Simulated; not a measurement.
Input (PBE0/def2-TZVP):

Input:
```yaml
crystal:
  periodic: [false, false, false]
  atoms:
    - {symbol: Cl, position_ang: [-1.08831466, -1.24132302, 0.03550894]}
    - {symbol: C, position_ang: [0.00000000, -0.00000000, 0.00000000]}
    - {symbol: Cl, position_ang: [1.61889286, -0.32232673, -0.04317288]}
    - {symbol: Cl, position_ang: [-0.53057821, 1.56364975, 0.00766394]}
basis:
  gaussian:
    orbitals: def2-TZVP
hamiltonian:
  xc: {name: PBE0}
total_charge: 1
```

Output:

```
WARN dft: RAYON_NUM_THREADS=1 ignored (pool sized by the plan → 1); use --threads N
Functional definition: PBE0
integrals: 0.07 GiB planned
984 factors; their error is unknown
mean field: 0.58 GiB planned
mean field evaluation 1: about -38581.1132 eV, gradient 3.0e1 eV
mean field evaluation 2: about -38578.0203 eV, gradient 4.7e1 eV
mean field evaluation 4: about -38583.1057 eV, gradient 5.4e-1 eV
mean field evaluation 8: about -38583.2230 eV, gradient 1.6e-1 eV
mean field evaluation 16: about -38583.2230 eV, gradient 2.1e-5 eV
mean field -38583.22297757 eV, -1417.9072917777 hartree, gradient 2.1e-5 eV, S^2 0.000000; 0 other end points of the search recorded, 0 dependent functions left out
reference -38583.22299853 eV, -1417.9072925480 hartree; 28, 28 occupied and 114, 114 virtual orbitals, 984 factors
Total energy: -38583.22299853 eV, -1417.9072925480 hartree
```
